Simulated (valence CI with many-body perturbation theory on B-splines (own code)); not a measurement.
# Forbidden lines of Ra XVI

Calculated by relativistic CI+MBPT: five valence electrons over a frozen Dirac-Fock core [Xe] 4f14, radial functions for each j: 7 s, 7 p, 8 d, 6 f, 4 g, 1 h, with the one-electron correlation potential Σ1 (screened to all orders), the two-electron term Σ2, the three-electron term Σ3, Breit, model QED; selected single and double excitations, second order for the rest (own B-spline code, finite nucleus).

No measured levels were compared; by estimate terms of the open shell hold to 2 to 4 % of their energy, and close levels can change places. Among the levels kept, up to 320 cm⁻¹ of a level comes from second order outside the variational space, and about a tenth of that is noise between levels of different J, which matters for small intervals. The list stops below the first excitations out of the core. Only levels of the ground parity were solved; by the run's estimate the other parity begins above the list, which can be wrong where configurations are misplaced.

Lines 51 to 100 of 120 in falling wavelength, among levels below 522680 cm⁻¹, chosen from the decays that carry over 1 % of a level's rate. Wavelengths and rates use the calculated energies, so an error of 2000 cm⁻¹ moves a line at 1829 Å by 3.7 % and its rate by three times that or more. Electric multipoles are in the length gauge, E1 and E2 with the static RPA response of the core. S is in atomic units (e²a₀⁴ for E2 and M2, e²a₀⁶ for E3), for M1 in squared Bohr magnetons. Weak lines are less certain than strong ones. Lines between different terms over intervals too small for the method are left out, as are lines whose strength nearly cancels. Where a level lies close to another of its J and parity, the split of strength between their lines is uncertain.

Levels are named by their leading jj configuration (3d3/2^4 stands for four electrons in 3d with j = 3/2), which in mixed levels can hold well under half, so a name can repeat and another be missing. Letters in brackets count levels of one name in rising energy.

| λ vac (Å) | Upper | Lower | Type | A (s⁻¹) | S (a.u.) |
| --- | --- | --- | --- | --- | --- |
| 1829 | (5d3/2^2 5d5/2^3) J=13/2 | (5d3/2^3 5d5/2^2) J=11/2 | M1 | 4.10e+02 | 1.30e+00 |
| 1810 | (5d3/2^3 5d5/2^2) J=7/2 [a] | (5d3/2^4 5d5/2) J=5/2 | M1 | 1.07e+03 | 1.88e+00 |
| 1795 | (5d3/2^2 5d5/2^3) J=5/2 [a] | (5d3/2^3 5d5/2^2) J=5/2 [a] | M1 | 4.84e+03 | 6.23e+00 |
| 1777 | (5d3/2^2 5d5/2^3) J=3/2 [c] | (5d3/2^2 5d5/2^3) J=5/2 [b] | M1 | 3.84e+02 | 3.19e-01 |
| 1754 | (5d3/2^2 5d5/2^3) J=3/2 [a] | (5d3/2^3 5d5/2^2) J=3/2 [a] | M1 | 2.71e+03 | 2.17e+00 |
| 1752 | (5d3/2^3 5d5/2^2) J=3/2 [a] | (5d3/2^4 5d5/2) J=5/2 | M1 | 3.21e+03 | 2.56e+00 |
| 1721 | (5d3/2^3 5d5/2^2) J=3/2 [b] | (5d3/2^3 5d5/2^2) J=5/2 [a] | M1 | 1.43e+02 | 1.08e-01 |
| 1713 | (5d3/2^2 5d5/2^3) J=3/2 [c] | (5d3/2^2 5d5/2^3) J=3/2 [a] | M1 | 1.19e+03 | 8.91e-01 |
| 1692 | (5d3/2^2 5d5/2^3) J=5/2 [b] | (5d3/2^3 5d5/2^2) J=3/2 [a] | M1 | 4.45e+02 | 4.79e-01 |
| 1685 | (5d3/2^2 5d5/2^3) J=5/2 [d] | (5d3/2^2 5d5/2^3) J=5/2 [b] | M1 | 6.68e+02 | 7.11e-01 |
| 1669 | (5d3/2 5d5/2^4) J=11/2 | (5d3/2^2 5d5/2^3) J=13/2 | M1 | 8.20e+02 | 1.69e+00 |
| 1642 | (5d3/2^2 5d5/2^3) J=7/2 [b] | (5d3/2^3 5d5/2^2) J=5/2 [b] | M1 | 4.97e+01 | 6.54e-02 |
| 1642 | (5d3/2^2 5d5/2^3) J=5/2 [b] | (5d3/2^3 5d5/2^2) J=7/2 [a] | M1 | 8.82e+02 | 8.68e-01 |
| 1626 | (5d3/2^2 5d5/2^3) J=9/2 [b] | (5d3/2^3 5d5/2^2) J=9/2 | M1 | 2.50e+03 | 3.99e+00 |
| 1620 | (5d3/2 5d5/2^4) J=7/2 [a] | (5d3/2^2 5d5/2^3) J=9/2 [a] | M1 | 2.48e+03 | 3.13e+00 |
| 1602 | (5d3/2^2 5d5/2^3) J=3/2 [c] | (5d3/2^2 5d5/2^3) J=1/2 [a] | M1 | 1.14e+03 | 6.96e-01 |
| 1598 | (5d3/2^2 5d5/2^3) J=5/2 [c] | (5d3/2^3 5d5/2^2) J=5/2 [b] | M1 | 4.62e+01 | 4.20e-02 |
| 1580 | (5d3/2^2 5d5/2^3) J=3/2 [b] | (5d3/2^3 5d5/2^2) J=1/2 | M1 | 3.51e+02 | 2.06e-01 |
| 1570 | (5d3/2^2 5d5/2^3) J=7/2 [b] | (5d3/2^3 5d5/2^2) J=9/2 | M1 | 6.29e+02 | 7.21e-01 |
| 1561 | (5d3/2^2 5d5/2^3) J=7/2 [c] | (5d3/2^3 5d5/2^2) J=7/2 [b] | M1 | 9.69e+02 | 1.09e+00 |
| 1561 | (5d3/2 5d5/2^4) J=5/2 [a] | (5d3/2^2 5d5/2^3) J=5/2 [a] | M1 | 6.69e+03 | 5.67e+00 |
| 1552 | (5d3/2^3 5d5/2^2) J=9/2 | (5d3/2^4 5d5/2) J=5/2 | E2 | 1.15e+00 | 9.27e-02 |
| 1529 | (5d3/2^2 5d5/2^3) J=7/2 [a] | (5d3/2^3 5d5/2^2) J=5/2 [a] | M1 | 5.56e+02 | 5.89e-01 |
| 1506 | (5d3/2^2 5d5/2^3) J=3/2 [b] | (5d3/2^3 5d5/2^2) J=5/2 [b] | M1 | 4.86e+02 | 2.46e-01 |
| 1505 | (5d3/2 5d5/2^4) J=11/2 | (5d3/2^2 5d5/2^3) J=9/2 [a] | M1 | 1.07e+03 | 1.62e+00 |
| 1503 | (5d3/2^2 5d5/2^3) J=9/2 [b] | (5d3/2^3 5d5/2^2) J=11/2 | M1 | 8.43e+02 | 1.06e+00 |
| 1487 | (5d3/2^3 5d5/2^2) J=5/2 [b] | (5d3/2^4 5d5/2) J=5/2 | M1 | 1.77e+01 | 1.30e-02 |
| 1487 | (5d3/2^3 5d5/2^2) J=5/2 [b] | (5d3/2^4 5d5/2) J=5/2 | E2 | 7.73e+00 | 3.01e-01 |
| 1486 | (5d3/2 5d5/2^4) J=7/2 [a] | (5d3/2^2 5d5/2^3) J=7/2 [a] | M1 | 2.18e+03 | 2.12e+00 |
| 1449 | (5d3/2 5d5/2^4) J=11/2 | (5d3/2^2 5d5/2^3) J=11/2 | M1 | 3.71e+03 | 5.02e+00 |
| 1449 | (5d3/2^2 5d5/2^3) J=1/2 [b] | (5d3/2^3 5d5/2^2) J=1/2 | M1 | 1.26e+03 | 2.85e-01 |
| 1421 | (5d3/2^3 5d5/2^2) J=1/2 | (5d3/2^4 5d5/2) J=5/2 | E2 | 2.63e+00 | 2.73e-02 |
| 1415 | (5d3/2^2 5d5/2^3) J=9/2 [b] | (5d3/2^3 5d5/2^2) J=7/2 [a] | M1 | 8.15e+02 | 8.56e-01 |
| 1374 | (5d3/2^2 5d5/2^3) J=5/2 [c] | (5d3/2^3 5d5/2^2) J=3/2 [a] | M1 | 6.77e+02 | 3.91e-01 |
| 1372 | (5d3/2^2 5d5/2^3) J=7/2 [b] | (5d3/2^3 5d5/2^2) J=7/2 [a] | M1 | 3.97e+01 | 3.04e-02 |
| 1368 | (5d3/2^2 5d5/2^3) J=7/2 [c] | (5d3/2^3 5d5/2^2) J=5/2 [b] | M1 | 5.08e+02 | 3.86e-01 |
| 1341 | (5d3/2^2 5d5/2^3) J=5/2 [c] | (5d3/2^3 5d5/2^2) J=7/2 [a] | M1 | 1.84e+03 | 9.86e-01 |
| 1324 | (5d3/2^2 5d5/2^3) J=9/2 [c] | (5d3/2^3 5d5/2^2) J=7/2 [b] | M1 | 1.02e+03 | 8.74e-01 |
| 1318 | (5d3/2^2 5d5/2^3) J=7/2 [c] | (5d3/2^3 5d5/2^2) J=9/2 | M1 | 1.07e+03 | 7.23e-01 |
| 1311 | (5d3/2^3 5d5/2^2) J=7/2 [b] | (5d3/2^4 5d5/2) J=5/2 | M1 | 9.27e+01 | 6.19e-02 |
| 1306 | (5d3/2^2 5d5/2^3) J=3/2 [b] | (5d3/2^3 5d5/2^2) J=3/2 [a] | M1 | 6.74e+02 | 2.23e-01 |
| 1299 | (5d3/2 5d5/2^4) J=7/2 [a] | (5d3/2^2 5d5/2^3) J=5/2 [a] | M1 | 2.83e+02 | 1.84e-01 |
| 1291 | (5d3/2^2 5d5/2^3) J=3/2 [a] | (5d3/2^3 5d5/2^2) J=5/2 [a] | M1 | 2.17e+03 | 6.93e-01 |
| 1286 | (5d3/2^2 5d5/2^3) J=3/2 [c] | (5d3/2^3 5d5/2^2) J=3/2 [b] | M1 | 2.96e+02 | 9.34e-02 |
| 1248 | (5d3/2^2 5d5/2^3) J=3/2 [c] | (5d3/2^2 5d5/2^3) J=5/2 [a] | M1 | 4.68e+02 | 1.35e-01 |
| 1238 | (5d3/2^2 5d5/2^3) J=5/2 [d] | (5d3/2^3 5d5/2^2) J=3/2 [b] | M1 | 9.08e+02 | 3.83e-01 |
| 1215 | (5d3/2^2 5d5/2^3) J=1/2 [b] | (5d3/2^3 5d5/2^2) J=3/2 [a] | M1 | 2.42e+03 | 3.22e-01 |
| 1202 | (5d3/2^2 5d5/2^3) J=5/2 [d] | (5d3/2^2 5d5/2^3) J=5/2 [a] | M1 | 6.40e+02 | 2.48e-01 |
| 1122 | (5d3/2 5d5/2^4) J=5/2 [a] | (5d3/2^3 5d5/2^2) J=5/2 [b] | M1 | 8.73e+02 | 2.74e-01 |
| 1092 | (5d3/2^2 5d5/2^3) J=7/2 [b] | (5d3/2^3 5d5/2^2) J=5/2 [a] | M1 | 1.78e+01 | 6.88e-03 |

Run time: the calculation behind this took 6.5 min on one thread of Intel Xeon 6975P-C (Granite Rapids). The host was shared with other jobs, which can slow a run.
